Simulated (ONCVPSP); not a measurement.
**How hard is this Cm (Z = 96) ONCV potential?**

```
Element                 : Cm (Z = 96)
Generator               : ONCVPSP 4.0.1
Type                    : optimised norm-conserving Vanderbilt (ONCV)
Functional              : PBE
Relativity              : scalar-relativistic
Frozen core             : [Xe] 4f14
Valence charge          : 28
Reference configuration : 5d10 5f7 6s2 6p6 (charge +3)
Partial waves           : 6s: rc 2.10 bohr, ncon 3, nbas 6, qcut 6.9 1/bohr, 3 projectors, debl 0.8 Ha; 6p: rc 2.10 bohr, ncon 3, nbas 6, qcut 5.7 1/bohr, 2 projectors, debl 1.2 Ha; 5d: rc 0.75 bohr, ncon 4, nbas 9, qcut 14.6 1/bohr, 3 projectors, debl 0.8 Ha; 5f: rc 0.95 bohr, ncon 5, nbas 9, qcut 10.5 1/bohr, 2 projectors, debl 2.4 Ha
Local potential         : polynomial inside 0.65 bohr (lpopt 3, dvloc0 0 Ha)
Core correction         : Teter function, fcfact 4.75, rcfact 1.35
```

In the s channel the program set the typed energies aside and used -2.944, 0.050, 0.850 Ha. In the p channel the program set the typed energies aside and used -1.825, 0.250 Ha. In the d channel the program set the typed energies aside and used -5.330, 0.250, 1.050 Ha.

Task: For each optimised wave give the share of its norm inside rc, the residual kinetic energy above qcut (Ha) and the cutoffs (Ha) for errors of 10, 1, 0.1 and 0.01 mHa per electron.

Result:

| wave | norm inside rc | residual KE | 10 mHa | 1 mHa | 0.1 mHa | 0.01 mHa |
| --- | --- | --- | --- | --- | --- | --- |
| 6s | 0.950 | 2.1e-07 | 11.4 | 14.8 | 17.4 | 19.6 |
| s projector 2 | 0.068 | 6.1e-08 | 10.1 | 14.1 | 17.2 | 19.6 |
| s projector 3 | 0.066 | 1.1e-07 | 10.7 | 14.7 | 17.8 | 20.2 |
| 6p | 0.813 | 1.2e-05 | 7.0 | 11.5 | 14.0 | 17.9 |
| p projector 2 | 0.055 | 2.1e-05 | 4.5 | 11.5 | 14.5 | 19.4 |
| 5d | 0.438 | 1.3e-04 | 45.2 | 83.1 | 192.2 | 556.1 |
| d projector 2 | 0.014 | 5.1e-04 | 31.6 | 43.9 | 449.7 | 689.4 |
| d projector 3 | 0.013 | 5.2e-04 | 32.1 | 44.4 | 398.8 | 745.0 |
| 5f | 0.365 | 2.9e-02 | 69.6 | 315.1 | 367.2 | 399.5 |
| f projector 2 | 0.034 | 5.5e-03 | 50.6 | 68.3 | 117.0 | 258.9 |

The occupied waves need 315 Ha and 367 Ha for 1 and 0.1 mHa. Note: ghosts flagged at negative energy: s at -953.0 eV, p at -504.7 eV, d at -738.0 eV; GHOST(+) flagged for s at 111.2 eV, p at 136.1 eV. A true bound ghost makes a file unfit for plane-wave use. 1 of 4 tests not solved or not reliable.

Cost: the ONCVPSP run behind this needed 12 s of wall time on one thread (processor not recorded).
